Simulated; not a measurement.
Results of a calculation; reference values are marked as such.
All-electron atom: Es93+ in [He] 2s2 2p2. Code: a radial shooting solver on a logarithmic mesh with Libxc functionals. Model: Dirac Kohn-Sham, relativistic LDA (MacDonald-Vosko exchange, VWN5 correlation), spin-unpolarised, spherical densities, finite nucleus; open shells fill j = l - 1/2 first; Fermi nuclear charge, rms radius 5.85 fm (estimated from 0.836 A^(1/3) + 0.57 fm).

Radial electron density D(r) = 4 pi r^2 rho(r):

```
   r/bohr * D(r) (the largest magnitude, 150, reaches the edge; | marks zero)
 0.001463 |                  *
 0.001624 |                    *
 0.001802 |                      *
 0.001999 |                         *
 0.002218 |                            *
 0.002461 |                              *
 0.002753 |                                  *
 0.003055 |                                     *
 0.003389 |                                        *
 0.003761 |                                           *
 0.004173 |                                              *
  0.00463 |                                                *
 0.005138 |                                                   *
 0.005747 |                                                    *
 0.006377 |                                                      *
 0.007075 |                                                      *
 0.007851 |                                                      *
 0.008711 |                                                     *
 0.009666 |                                                   *
  0.01081 |                                                *
    0.012 |                                             *
  0.01331 |                                         *
  0.01477 |                                      *
  0.01639 |                                   *
  0.01819 |                                *
  0.02034 |                              *
  0.02257 |                             *
  0.02504 |                            *
  0.02779 |                             *
  0.03083 |                             *
  0.03421 |                             *
  0.03827 |                             *
  0.04246 |                            *
  0.04712 |                         *
  0.05228 |                      *
  0.05801 |                 *
  0.06437 |             *
  0.07142 |         *
  0.07989 |     *
  0.08864 |   *
  0.09836 | *
   0.1091 |*
   0.1211 *
   0.1344 *
   0.1503 *
   0.1668 *
   0.1851 *
   0.2053 *
   0.2278 *
```

D(r) has 2 maxima, at r = 0.00713, 0.0345 bohr, and minima at 0.0250 bohr, inside which lie 2.61 electrons.

Cost: the run behind this took 0.04 s (wall time) on one thread (processor not recorded).
